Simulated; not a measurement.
Competing steps

Reactants: C₂H₈GaN ([CH3][Ga]([CH3])[NH2]) (brackets give SMILES or just the links). Saddle points were found for several chosen steps; others may exist. Gas-phase electronic energies, without zero-point energy, by CCSD(T) at an estimated basis limit (MP2 extrapolated from triple and quadruple zeta, plus CCSD(T) − MP2 in triple zeta); the program, def2-TZVPP and QZVPP, frozen cores, on PBE0-D4/def2-TZVP structures. Extrapolation: Hartree–Fock as exp(−7.88 √X), correlation as X^−2.97. No counterpoise correction.

Task: Rank the steps by the energy of their saddle points, lowest first, and give each saddle's height above the lowest. (An estimate is asked for; the value comes from the calculation.)
A. 1,2-elimination, to C₂H₅Ga ([CH2][Ga][CH3]) + NH₃, still joined by a dative Ga–N bond (breaks or loosens C–H, Ga–N; forms H–N)
B. 1,2-elimination, to CH₄GaN ([CH3][Ga][NH]) + CH₄ (breaks or loosens C–Ga, H–N; forms C–H)

Result: Computed: A (0.000 eV), B (0.357 eV). Heights count from the lowest.

The lowest of these saddles lies at 2.938 eV relative to the reactant.

Task: Does the lowest of these saddles lead to the lowest end structure (the products still in contact)? (A judgement: the text doesn't fix the answer.)

Result: By the calculation: Yes. Relative to the reactant, the ends lie at 1.994 (C₂H₅Ga ([CH2][Ga][CH3]) + NH₃); 2.064 (CH₄GaN ([CH3][Ga][NH]) + CH₄) eV.

The T1 diagnostic stays at or below 0.018. The restricted Hartree–Fock reference is unstable towards an unrestricted one at one or more of these structures. The filled d shells of Ga are correlated in sets not built for that, so values that involve them are less sure.

For scale, one of the runs: CCSD(T)/def2-TZVPP, 253 basis functions, launched by `dft run in.yaml --threads 8 --pin off --events-out ev --progress --plain --max-ram 19148MiB`. The run took 120 s on 8 CPU threads of an Arm Neoverse V1 (shared host), with 5.7 GiB of host memory at its peak.
